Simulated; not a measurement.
Molecular dynamics of Os12CO2

The input (input.yaml):

```yaml
crystal:
  lattice:
    - [5.48, 0.0, 0.0]
    - [2.74, 4.745819, 0.0]
    - [0.0, 0.0, 16.32646]
  atoms:
    - { symbol: Os, position: [0.0, 0.0, 0.0612503] }
    - { symbol: Os, position: [0.5, 0.0, 0.0612503] }
    - { symbol: Os, position: [0.0, 0.5, 0.0612503] }
    - { symbol: Os, position: [0.5, 0.5, 0.0612503] }
    - { symbol: Os, position: [-0.16623098, 0.33312059, 0.18690436] }
    - { symbol: Os, position: [0.33315888, 0.33312656, 0.18726002] }
    - { symbol: Os, position: [-0.16674971, 0.83340498, 0.18648308] }
    - { symbol: Os, position: [0.3332248, 0.83369417, 0.18713006] }
    - { symbol: Os, position: [-0.00118864, -0.0012074, 0.31233777] }
    - { symbol: Os, position: [0.50226833, -0.00142059, 0.31249307] }
    - { symbol: Os, position: [-0.00162681, 0.50253837, 0.31248311] }
    - { symbol: Os, position: [0.50074859, 0.4998889, 0.31382372] }
    - { symbol: C, position: [0.29841194, 0.50012806, 0.49360779] }
    - { symbol: O, position: [0.10341132, 0.50000319, 0.52052413] }
    - { symbol: O, position: [0.49767569, 0.5000717, 0.46758749] }
basis:
  ecutwfc: 420.0
kpoints:
  mp_grid: { grid: [3, 3, 1] }
hamiltonian:
  xc: lda
scf:
  occupations: { method: fermi_dirac, width: 0.1 }
  lower_state_search: "off"
md:
  timestep: 1
  n_steps: 300
  ensemble: nvt_langevin
  temperature: 300.0
  initial_velocities: maxwell_boltzmann
  seed: 399671
  friction: 0.01
  constraints: [{ sites: [0, 1, 2, 3] }]
```

Run as:

```bash
$ dft run input.yaml --threads 4 --pin off --max-ram 10240MiB --backend cpu --events-out ev --progress --plain --runs-dir out
```

It starts from a relaxed structure.

Output, in part (step lines):

```
md step     0: t =     0.00 fs  T =   300.0 K  F+E_penalty+E_count = -134763.01707618 eV  E_kin = 0.426558 eV  (11 SCF iters)
md step     1: t =     1.00 fs  T =   282.0 K  F+E_penalty+E_count = -134763.00921471 eV  E_kin = 0.400920 eV  (8 SCF iters)
md step     2: t =     2.00 fs  T =   259.2 K  F+E_penalty+E_count = -134762.99098775 eV  E_kin = 0.368507 eV  (7 SCF iters)
md step     3: t =     3.00 fs  T =   241.7 K  F+E_penalty+E_count = -134762.97308279 eV  E_kin = 0.343644 eV  (7 SCF iters)
md step     4: t =     4.00 fs  T =   238.3 K  F+E_penalty+E_count = -134762.96851748 eV  E_kin = 0.338819 eV  (7 SCF iters)
md step     5: t =     5.00 fs  T =   245.5 K  F+E_penalty+E_count = -134762.97870583 eV  E_kin = 0.349051 eV  (5 SCF iters)
md step     6: t =     6.00 fs  T =   274.4 K  F+E_penalty+E_count = -134762.99195186 eV  E_kin = 0.390207 eV  (5 SCF iters)
md step     7: t =     7.00 fs  T =   300.4 K  F+E_penalty+E_count = -134762.99205791 eV  E_kin = 0.427085 eV  (5 SCF iters)
[... lines left out ...]
md step   299: t =   299.00 fs  T =   249.4 K  F+E_penalty+E_count = -134762.40742357 eV  E_kin = 0.354592 eV  (5 SCF iters)
md step   300: t =   300.00 fs  T =   244.9 K  F+E_penalty+E_count = -134762.42947108 eV  E_kin = 0.348179 eV  (8 SCF iters)
```

The steps, from the saved trajectory:

| time (fs) | T (K) | potential energy less start (eV) |
| --- | --- | --- |
| 0 | 300 | 0.000 |
| 10 | 245 | 0.089 |
| 20 | 230 | 0.107 |
| 30 | 175 | 0.189 |
| 40 | 180 | 0.206 |
| 50 | 178 | 0.210 |
| 60 | 157 | 0.287 |
| 70 | 197 | 0.265 |
| 80 | 192 | 0.283 |
| 90 | 214 | 0.296 |
| 100 | 258 | 0.292 |
| 110 | 248 | 0.291 |
| 120 | 233 | 0.335 |
| 130 | 207 | 0.337 |
| 140 | 256 | 0.290 |
| 150 | 250 | 0.302 |
| 160 | 280 | 0.270 |
| 170 | 339 | 0.277 |
| 180 | 292 | 0.343 |
| 190 | 213 | 0.402 |
| 200 | 143 | 0.502 |
| 210 | 169 | 0.444 |
| 220 | 212 | 0.449 |
| 230 | 264 | 0.423 |
| 240 | 295 | 0.525 |
| 250 | 346 | 0.424 |
| 260 | 367 | 0.443 |
| 270 | 342 | 0.435 |
| 280 | 446 | 0.413 |
| 290 | 276 | 0.641 |
| 300 | 245 | 0.588 |

The run went to its last step. A run of 0.3 ps of so small a system gives no equilibrium averages. Limits of this set-up: thin slab, slab without dipole correction, no dispersion correction for a molecule that may bind weakly.

Mean squared displacements from the first frame to the last: Os 0.01 Å², C 0.55 Å², O 0.61 Å².

Last frame:

```xyz
15
Lattice="5.4800 0.0000 0.0000 2.7400 4.7458 0.0000 0.0000 0.0000 16.3265" Properties=species:S:1:pos:R:3
Os 0.000 0.000 1.000
Os 2.740 0.000 1.000
Os 1.370 2.373 1.000
Os 4.110 2.373 1.000
Os -0.022 1.533 3.049
Os 2.679 1.603 3.026
Os 1.292 3.950 3.116
Os 4.119 3.927 3.051
Os 0.008 -0.115 5.020
Os 2.629 0.018 5.139
Os 1.343 2.455 5.178
Os 4.116 2.260 5.114
C 2.958 2.954 8.522
O 1.899 2.665 8.771
O 4.020 3.226 8.202
```

Run time: 16 min on 4 threads of Intel(R) Xeon(R) Platinum 8488C (Sapphire Rapids) (shared host), peak memory 1.5 GiB.
